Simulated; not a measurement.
Question: The livermorium ion Lv8+ is in [Rn] 5f14 6d8. Calculated with a radial shooting solver on a logarithmic mesh with Libxc functionals: scalar-relativistic Kohn-Sham, PBEsol, spin-polarised, spherical densities, finite nucleus; Fermi nuclear charge, rms radius of each element as measured or else 0.836 A^(1/3) + 0.57 fm. Open shells are filled with parallel spins first. One electron is removed from 5f, 6d, 6s, 6p in turn, with full relaxation. Which removal costs least, and what does each cost?

Answer: 6d 129.82 eV; 6p 203.50 eV; 5f 242.00 eV; 6s 303.54 eV. The 6d electron leaves first.

Run times: 5 timed runs behind this needed 0.34 to 0.39 s of wall time each (median 0.37 s), on one thread (processor not recorded).
